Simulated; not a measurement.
Q: The mean radii <r> (bohr) of the occupied orbitals of an atom or ion are listed with their occupations. Calculated with a radial shooting solver on a logarithmic mesh with Libxc functionals: scalar-relativistic Kohn-Sham, PBE, spin-polarised, spherical densities, finite nucleus; Fermi nuclear charge, rms radius of each element as measured or else 0.836 A^(1/3) + 0.57 fm.

| orbital | occ. | <r> |
|---|---|---|
| 1s up | 1 | 0.01342 |
| 1s down | 1 | 0.01342 |
| 2s up | 1 | 0.05546 |
| 2s down | 1 | 0.05548 |
| 2p up | 3 | 0.05147 |
| 2p down | 2 | 0.05150 |

Name the element and its charge. Open shells, if any, are filled with parallel spins first.

A: Z = 93, neptunium, charge +84: Np84+ in [He] 2s2 2p5. The 1s radius gives Z: for a bare nucleus <r> = (2 gamma + 1)/(2Z) with gamma = sqrt(1 - (Z/c)^2), 0.01327 bohr for Z = 93, and screening makes it slightly larger (0.01342 here). The occupations add up to 9, and the charge is Z minus that.

Cost: the run behind this took 0.07 s of wall time on one thread (processor not recorded).
